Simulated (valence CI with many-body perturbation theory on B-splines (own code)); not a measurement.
# Th⁴⁰⁺: M1 decay

Calculated by valence CI with perturbative core correlation (CI+MBPT): four valence electrons over a frozen Dirac-Fock core [Kr] 4d10, a basis of 7 s, 7 p, 7 d, 7 f, 4 g, 2 h functions for each j, with the one-electron correlation potential Σ1 (screened to all orders), the two-electron term Σ2, the three-electron term Σ3, Breit, model QED; selected single and double excitations, second order for the rest, scaled by the run's own slope (own B-spline code, finite nucleus).

The last digits are not significant, and no measured levels were compared; by estimate large intervals hold to a few tenths of a per cent, small ones and those within an open d or f shell to about a per cent. Excitations out of the core, of the other parity, are not computed and may begin above about 236 eV (a cautious bound); beyond it only levels of the ground parity were kept, without lifetimes.

Lines 51 to 100 of 120 in falling wavelength, among levels below 236.01 eV, chosen from the decays that carry over 1 % of a level's rate. Wavelengths and rates use the calculated energies. S is in atomic units (e²a₀⁴ for E2 and M2, e²a₀⁶ for E3), for M1 in squared Bohr magnetons. Weak lines are less certain than strong ones. Lines between different terms over intervals too small for the method are left out, as are lines whose strength nearly cancels. Where a level lies close to another of its J and parity, the split of strength between their lines is uncertain.

Levels are named by their leading jj configuration (3d3/2^4 stands for four electrons in 3d with j = 3/2), which in mixed levels can hold well under half, so a name can repeat and another be missing. Letters in brackets count levels of one name in rising energy.

```tsv
λ vac (nm)	Upper	Lower	Type	A (s⁻¹)	S (a.u.)
116.0	(4f5/2^2 4f7/2^2) J=3 [b]	(4f5/2^3 4f7/2) J=2 [b]	M1	2.08e+03	8.40e-01
115.7	(4f5/2^2 4f7/2^2) J=3 [a]	(4f5/2^3 4f7/2) J=3 [b]	M1	7.59e+02	3.05e-01
114.4	(4f5/2^2 4f7/2^2) J=4 [a]	(4f5/2^3 4f7/2) J=3 [a]	M1	6.95e+03	3.47e+00
114.1	(4f5/2^2 4f7/2^2) J=5 [c]	(4f5/2^3 4f7/2) J=5 [b]	M1	5.61e+03	3.40e+00
113.6	(4f5/2^2 4f7/2^2) J=2 [a]	(4f5/2^3 4f7/2) J=2 [a]	M1	1.86e+03	5.07e-01
112.9	(4f5/2^2 4f7/2^2) J=1 [a]	(4f5/2^3 4f7/2) J=2 [b]	M1	1.01e+04	1.61e+00
112.7	(4f5/2^2 4f7/2^2) J=2 [b]	(4f5/2^3 4f7/2) J=3 [b]	M1	1.11e+03	2.96e-01
110.1	(4f5/2^2 4f7/2^2) J=2 [a]	(4f5/2^3 4f7/2) J=3 [a]	M1	5.19e+03	1.28e+00
110.0	(4f5/2^3 4f7/2) J=2 [b]	(4f5/2^4) J=2	M1	3.06e+03	7.54e-01
109.5	(4f5/2^2 4f7/2^2) J=3 [a]	(4f5/2^3 4f7/2) J=2 [a]	M1	1.75e+04	5.95e+00
108.2	(4f5/2^2 4f7/2^2) J=6 [b]	(4f5/2^3 4f7/2) J=5 [b]	M1	5.81e+03	3.55e+00
107.6	(4f5/2^2 4f7/2^2) J=3 [b]	(4f5/2^3 4f7/2) J=3 [b]	M1	1.37e+03	4.44e-01
106.8	(4f5/2^2 4f7/2^2) J=2 [b]	(4f5/2^3 4f7/2) J=2 [a]	M1	1.13e+03	2.56e-01
106.2	(4f5/2^2 4f7/2^2) J=3 [a]	(4f5/2^3 4f7/2) J=3 [a]	M1	6.90e+03	2.14e+00
104.6	(4f5/2^3 4f7/2) J=6 [b]	(4f5/2^3 4f7/2) J=7	M1	6.60e+02	3.64e-01
103.7	(4f5/2^2 4f7/2^2) J=2 [b]	(4f5/2^3 4f7/2) J=3 [a]	M1	1.69e+03	3.48e-01
101.8	(4f5/2^3 4f7/2) J=4 [c]	(4f5/2^3 4f7/2) J=4 [a]	M1	8.75e+02	3.08e-01
99.89	(4f5/2^3 4f7/2) J=4 [b]	(4f5/2^3 4f7/2) J=5 [a]	M1	3.65e+02	1.21e-01
99.41	(4f5/2^2 4f7/2^2) J=2 [c]	(4f5/2^3 4f7/2) J=2 [b]	M1	6.04e+03	1.10e+00
99.32	(4f5/2^2 4f7/2^2) J=3 [b]	(4f5/2^3 4f7/2) J=3 [a]	M1	2.30e+03	5.84e-01
98.37	(4f5/2^2 4f7/2^2) J=6 [a]	(4f5/2^3 4f7/2) J=5 [a]	M1	3.18e+04	1.46e+01
97.65	(4f5/2^3 4f7/2) J=4 [a]	(4f5/2^4) J=4	M1	1.57e+04	4.88e+00
97.21	(4f5/2^2 4f7/2^2) J=2 [a]	(4f5/2^3 4f7/2) J=1 [a]	M1	8.45e+03	1.44e+00
94.68	(4f5/2^2 4f7/2^2) J=5 [a]	(4f5/2^3 4f7/2) J=6 [a]	M1	1.43e+03	4.95e-01
94.28	(4f5/2^2 4f7/2^2) J=4 [a]	(4f5/2^3 4f7/2) J=4 [a]	M1	2.19e+04	6.12e+00
93.81	(4f5/2^2 4f7/2^2) J=9	(4f5/2^3 4f7/2) J=8	M1	1.32e+04	7.70e+00
93.77	(4f5/2^3 4f7/2) J=6 [b]	(4f5/2^3 4f7/2) J=6 [a]	M1	8.28e+02	3.29e-01
93.18	(4f5/2^2 4f7/2^2) J=2 [c]	(4f5/2^3 4f7/2) J=3 [b]	M1	4.61e+03	6.91e-01
92.66	(4f5/2^2 4f7/2^2) J=4 [b]	(4f5/2^3 4f7/2) J=3 [b]	M1	2.54e+03	6.73e-01
92.26	(4f5/2^2 4f7/2^2) J=2 [d]	(4f5/2^3 4f7/2) J=2 [b]	M1	3.24e+03	4.71e-01
92.19	(4f5/2^2 4f7/2^2) J=2 [b]	(4f5/2^3 4f7/2) J=1 [a]	M1	1.14e+04	1.65e+00
91.07	(4f5/2^2 4f7/2^2) J=5 [a]	(4f5/2^3 4f7/2) J=4 [a]	M1	8.18e+03	2.52e+00
90.68	(4f5/2^2 4f7/2^2) J=5 [b]	(4f5/2^3 4f7/2) J=6 [a]	M1	3.11e+02	9.46e-02
89.13	(4f5/2^2 4f7/2^2) J=2 [c]	(4f5/2^3 4f7/2) J=2 [a]	M1	5.87e+03	7.71e-01
88.65	(4f5/2^2 4f7/2^2) J=3 [a]	(4f5/2^3 4f7/2) J=4 [a]	M1	4.47e+02	8.08e-02
87.37	(4f5/2^2 4f7/2^2) J=5 [b]	(4f5/2^3 4f7/2) J=4 [a]	M1	9.27e+03	2.52e+00
86.95	(4f5/2^2 4f7/2^2) J=8 [b]	(4f5/2^3 4f7/2) J=7	M1	6.80e+03	2.82e+00
86.92	(4f5/2^2 4f7/2^2) J=1 [a]	(4f5/2^3 4f7/2) J=1 [a]	M1	1.08e+04	7.87e-01
86.91	(4f5/2^2 4f7/2^2) J=2 [c]	(4f5/2^3 4f7/2) J=3 [a]	M1	3.79e+02	4.61e-02
86.88	(4f5/2^2 4f7/2^2) J=2 [d]	(4f5/2^3 4f7/2) J=3 [b]	M1	6.04e+03	7.34e-01
86.46	(4f5/2^2 4f7/2^2) J=4 [b]	(4f5/2^3 4f7/2) J=3 [a]	M1	6.99e+03	1.51e+00
83.82	(4f5/2^2 4f7/2^2) J=3 [b]	(4f5/2^3 4f7/2) J=4 [a]	M1	8.55e+02	1.31e-01
83.34	(4f5/2^2 4f7/2^2) J=2 [d]	(4f5/2^3 4f7/2) J=2 [a]	M1	8.78e+03	9.42e-01
82.62	(4f5/2^3 4f7/2) J=3 [a]	(4f5/2^4) J=4	M1	4.56e+03	6.67e-01
81.40	(4f5/2^2 4f7/2^2) J=2 [d]	(4f5/2^3 4f7/2) J=3 [a]	M1	7.09e+03	7.08e-01
78.69	(4f5/2^2 4f7/2^2) J=2 [c]	(4f5/2^3 4f7/2) J=1 [a]	M1	7.39e+02	6.67e-02
78.55	(4f5/2^3 4f7/2) J=4 [c]	(4f5/2^3 4f7/2) J=5 [a]	M1	4.63e+02	7.50e-02
77.65	(4f5/2^3 4f7/2) J=3 [b]	(4f5/2^4) J=4	M1	1.69e+03	2.06e-01
77.14	(4f5/2^2 4f7/2^2) J=0 [a]	(4f5/2^3 4f7/2) J=1 [a]	M1	6.39e+03	1.09e-01
75.28	(4f5/2^2 4f7/2^2) J=5 [c]	(4f5/2^3 4f7/2) J=6 [a]	M1	6.56e+03	1.14e+00
```

Cost: the calculation behind this needed 3 min on one thread of Intel Xeon at 2.3 GHz. The host was shared, so the time is rough.
